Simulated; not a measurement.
C₂H₂ClFOSi, SMILES `FC1=CO[SiH]1Cl`, 8 atoms. The species carries charge 0 and has multiplicity 1. All runs use 4 threads of an AMD EPYC 7B13 on a shared host. Correlated methods freeze the cores.

Question: How many basis functions does each run have, and how long does it take? RKS PBE0-D4/def2-TZVP frequencies; RHF-CCSD(T)/def2-SVP energy; RKS ωB97M-V/def2-QZVPP energy; RHF-MP2/def2-QZVPP energy; RKS ωB97M-V/def2-SVP energy; RHF-CCSD(T)/def2-TZVPP energy; RKS PBE-D4/def2-TZVPP energy and forces; RKS PBE0-D4/def2-QZVPP energy; RKS r2SCANh-D4/def2-TZVPP energy; RKS BHLYP-D4/def2-TZVPP energy; direct RPA on PBE orbitals/def2-TZVPP energy; RKS PBE0-D4/def2-SVP energy. (An estimate is asked.)

Answer: Computed: Other jobs shared the machine, so times are rough.

```
                                level                job  functions  wall time  peak host memory (GiB)
                 RKS PBE0-D4/def2-SVP             energy        102     0.95 s                     0.5
                RKS PBE-D4/def2-TZVPP  energy and forces        236      2.3 s                    0.33
              RKS BHLYP-D4/def2-TZVPP             energy        236      2.7 s                    0.67
                 RKS ωB97M-V/def2-SVP             energy        102      3.3 s                     0.5
direct RPA on PBE orbitals/def2-TZVPP             energy        236      4.1 s                    0.55
                 RHF-CCSD(T)/def2-SVP             energy        102      4.2 s                     0.5
            RKS r2SCANh-D4/def2-TZVPP             energy        236      4.3 s                    0.66
               RKS PBE0-D4/def2-QZVPP             energy        428        7 s                     1.6
               RKS ωB97M-V/def2-QZVPP             energy        428       14 s                     1.9
                   RHF-MP2/def2-QZVPP             energy        428       15 s                     2.3
               RHF-CCSD(T)/def2-TZVPP             energy        236      100 s                     4.4
                RKS PBE0-D4/def2-TZVP        frequencies        210      110 s                    0.62
```
